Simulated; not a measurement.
Saddle point of C₂H₉ClSi, closed shell (C₂H₈Si (CC[SiH3]) + HCl → SiH₃Cl ([SiH3][Cl]) + C₂H₆ (CC); bonds formed: Si1–Cl8, C2–H7; bonds broken: Si1–C2, H7–Cl8), PBE0-D4/def2-TZVP structure:

Si1  (-0.659, 0.206, 1.294)
C2  (0.784, 0.102, -0.284)
C3  (0.206, -0.913, -1.252)
H4  (-0.246, 0.959, 2.489)
H5  (-2.057, 0.110, 0.842)
H6  (-0.268, -1.213, 1.583)
H7  (0.086, 1.114, -0.025)
Cl8  (-0.877, 2.568, 0.266)
H9  (1.340, 0.879, -0.829)
H10  (1.504, -0.299, 0.432)
H11  (-0.275, -1.743, -0.730)
H12  (-0.533, -0.442, -1.902)
H13  (0.994, -1.329, -1.883)
(Å)

Energies are electronic, without zero-point energy. Barriers and step energies count from the start structure reached by relaxing down the imaginary mode; all methods use the PBE0-D4 structures, on which another method's saddle can fall below an end. Basis: def2-TZVPP, with def2-QZVPP for the basis limit; cores frozen in the correlated methods. B3LYP uses VWN-RPA correlation. Extrapolation: Hartree–Fock as exp(−7.88 √X), correlation as X^−2.97.

| method | barrier (kcal/mol) | step energy (kcal/mol) |
| --- | --- | --- |
| SPW92 | ? | -19.61 |
| PBE-D4 | ? | -22.06 |
| BLYP-D4 | 38.48 | -22.93 |
| r2SCAN-D4 | 35.94 | -24.07 |
| B97M-V | 40.95 | -24.12 |
| PBE0-D4 | 37.00 | -23.17 |
| B3LYP-D4 | 40.53 | -23.87 |
| r2SCAN0-D4 | 37.97 | -24.53 |
| BHLYP-D4 | 43.89 | -25.37 |
| CAM-B3LYP-D4 | 42.16 | -23.96 |
| wB97X-V | 41.42 | -24.19 |
| wB97M-V | ? | -23.97 |
| B2PLYP | 42.06 | -24.57 |
| PBE-QIDH | 39.54 | -24.11 |
| RPA on PBE | 44.18 | -23.08 |
| HF | 54.17 | -28.64 |
| MP2 | 40.71 | -23.97 |
| CCSD | 45.47 | -23.81 |
| CCSD(T) | 43.26 | -23.19 |

Q: Fill in the withheld barriers. (Judge from chemistry; the value comes from the calculation.)

A: Computed: wB97M-V 40.04; PBE-D4 34.13; SPW92 28.11 kcal/mol. Each is the energy of the saddle less that of the start structure, by the same method.

For comparison, the barrier by CCSD(T) at an estimated basis limit (MP2 extrapolated from triple and quadruple zeta, plus CCSD(T) − MP2 in triple zeta) is 40.86 kcal/mol.

No T1 diagnostic of these runs exceeds 0.011.

Labels in which every atom is bracketed show which atoms are joined, not bond orders.

For scale, one of the runs: CCSD(T)/def2-TZVPP, 272 basis functions, launched by `dft run in.yaml --threads 8 --pin off --events-out ev --progress --plain --max-ram 19148MiB`. Time: 23 s of wall clock on 8 CPU threads of an Intel Xeon 6975P-C; the host was shared. Peak host memory: 7.6 GiB.
